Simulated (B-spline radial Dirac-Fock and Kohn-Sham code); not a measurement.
**Scattering functions of Rf**

System: the free rutherfordium atom in the configuration [Rn] 5f14 6d1 7s2 7p1 (an excited configuration).

These are calculated numbers from a radial finite-basis atomic code; the model is Dirac-Fock densities. f₀ is the Fourier transform of the spherical electron density, S the Waller-Hartree incoherent function, and s = sin θ/λ.

```
s (Å⁻¹)       f₀       S
      0  104.000   0.000
   0.05  102.257   2.159
    0.1   98.392   5.853
   0.15   93.913   9.369
    0.2   89.244  12.646
   0.25   84.498  15.672
    0.3   79.787  18.443
   0.35   75.236  21.044
    0.4   70.949  23.546
   0.45   66.987  25.954
    0.5   63.370  28.254
    0.6   57.121  32.542
    0.7   51.985  36.504
    0.8   47.714  40.189
    0.9   44.102  43.593
      1   40.996  46.740
    1.1   38.278  49.676
    1.2   35.855  52.427
    1.4   31.624  57.336
    1.6   27.952  61.373
    1.8   24.713  64.652
      2   21.906  67.419
    2.5   16.858  73.227
      3   14.060  78.160
    3.5   12.325  82.260
      4   10.870  85.486
      5    8.223  89.975
      6    6.349  93.005
```

f₀ starts at the number of electrons, 104, and has fallen to half at s ≈ 0.70 Å⁻¹. The sum of ⟨r²⟩ over the electrons is 104.7 bohr². It fixes the forward electron scattering factor, f_e(0) = (a₀/3)Σ⟨r²⟩ = 18.461 Å.
